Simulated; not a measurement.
Values are calculated unless marked as measured or tabulated.
The curium ion Cm3+, configuration [Rn] 5f7.

Code: a radial shooting solver on a logarithmic mesh with Libxc functionals. Model: scalar-relativistic Kohn-Sham, AM05, spin-polarised, spherical densities, finite nucleus; open shells are filled with parallel spins first (spin-orbit coupling, left out, can overturn this in heavy ions); Fermi nuclear charge, rms radius 5.8153 fm.

Energy parts (Ry):
total: -62367.3632
kinetic: 74608.0105
electron-nucleus: -158881.7439
Hartree: 22896.5899
exchange-correlation: -990.2197

Orbitals (lengths in bohr, moments of r in powers of bohr; <r^-3> diverges for s and p1/2; r(max) is where P^2 peaks):
orbital  occ.  eigenvalue (Ry)      <r>       <r^4>  <r^-3>    r(max)
1s up       1        -9454.739  0.01281   1.560e-07       -  0.007516
1s down     1        -9454.739  0.01281   1.560e-07       -  0.007516
2s up       1        -1799.130  0.05374  0.00002091       -   0.04522
2s down     1        -1799.126  0.05374  0.00002090       -   0.04522
2p up       3        -1473.197  0.05066  0.00001986   56990   0.03910
2p down     3        -1473.194  0.05066  0.00001986   56990   0.03910
3s up       1        -462.0026   0.1388   0.0007356       -    0.1283
3s down     1        -461.9422   0.1388   0.0007355       -    0.1283
3p up       3        -372.4132   0.1439   0.0009056   14050    0.1321
3p down     3        -372.3501   0.1439   0.0009054   14060    0.1321
3d up       5        -299.4282   0.1312   0.0007029    1501    0.1082
3d down     5        -299.3775   0.1312   0.0007027    1502    0.1082
4s up       1        -122.0664   0.2991     0.01454       -    0.2850
4s down     1        -122.0229   0.2991     0.01454       -    0.2851
4p up       3        -92.83217   0.3240     0.02062    3782    0.3067
4p down     3        -92.79254   0.3239     0.02060    3781    0.3067
4d up       5        -65.09899   0.3353     0.02556   371.4    0.3093
4d down     5        -65.05514   0.3352     0.02551   371.4    0.3093
4f up       7        -36.33774   0.3276     0.02745   84.55    0.2660
4f down     7        -36.27482   0.3274     0.02733   84.56    0.2661
5s up       1        -29.26408   0.6139      0.2479       -    0.5855
5s down     1        -29.06837   0.6124      0.2454       -    0.5846
5p up       3        -20.02375   0.6933      0.4140   940.9    0.6528
5p down     3        -19.77645   0.6911      0.4092   950.0    0.6514
5d up       5        -10.75987   0.8059      0.8166   76.55    0.7326
5d down     5        -10.46530   0.8033      0.8104   77.47    0.7300
5f up       7         -2.37081    1.187       5.633   8.785    0.9190
5f down     0         -2.07653    1.223       6.882   8.532    0.9166
6s up       1         -5.99175    1.335       5.625       -     1.230
6s down     1         -5.70802    1.350       5.924       -     1.235
6p up       3         -3.73581    1.637       13.14   158.0     1.471
6p down     3         -3.52754    1.669       14.37   148.0     1.489

The highest occupied level is 5f up at -32.256 eV. The spin density at the nucleus is -16.56 e/bohr^3 (1s 0.06, 2s -4.23, 3s -20.67, 4s 15.98, 5s -79.37, 6s 71.68).

Timing: the run behind this took 0.44 s on one thread (processor not recorded).
